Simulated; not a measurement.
**Abstraction of Cl: SnCl4 + Si(CH3)(SiH3)Cl → SnCl3 + Si(CH3)(SiH3)Cl2**

Gas-phase species: SnCl4 (tin tetrachloride) `[Cl][Sn]([Cl])([Cl])[Cl]`, singlet; Si(CH3)(SiH3)Cl, doublet; SnCl3 `[Cl][Sn]([Cl])[Cl]`, doublet; Si(CH3)(SiH3)Cl2, singlet. A radical takes Cl: the energy is the difference in strength between the Sn–Cl bond broken and the Si–Cl bond made.

Shapes, held fixed at every level: PBE0-D4/def2-TZVP. Programs: an electronic-structure code. Electronic energies: no zero-point or thermal term.

```
             level                    kind  ΔE (kJ/mol)  less CCSD(T)/def2-TZVPP
      MP2/def2-SVP     perturbation theory        -99.9                     +7.6
    MP2/def2-TZVPP     perturbation theory       -109.4                     -1.9
 PBE-D4/def2-TZVPP                     GGA       -119.3                    -11.8
wB97X-V/def2-TZVPP  range-separated hybrid       -111.9                     -4.4
  CCSD(T)/def2-SVP   coupled cluster or CI        -99.1                     +8.4
   CCSD/def2-TZVPP   coupled cluster or CI       -107.2                     +0.3
CCSD(T)/def2-TZVPP   coupled cluster or CI       -107.5                      0.0
```

The highest level, CCSD(T)/def2-TZVPP, gives ΔE = -107.5 kJ/mol; the levels span -119.3 to -99.1. The column of differences is taken from that level and isn't an error. No measured value is set beside it here. Open shells run unrestricted. For atoms past krypton def2 sets carry core potentials with scalar relativity. Outer-core shells of Sn are correlated, in sets that cover them unevenly.

Cost: 19 timed runs behind this (inputs of 4 to 11 atoms) needed 1.6 s to 19 min of wall time each (median 8.5 s), on 4 threads of Arm Neoverse V1 or Arm Neoverse V2 (where recorded). Among them: PBE-D4/def2-TZVPP single point (4 runs), 1.6 to 3.6 s each; CCSD(T)/def2-TZVPP single point (4 runs), 67 s to 19 min each. Each time covers all that its run computed. Some hosts were shared with other jobs. The program was a development build.
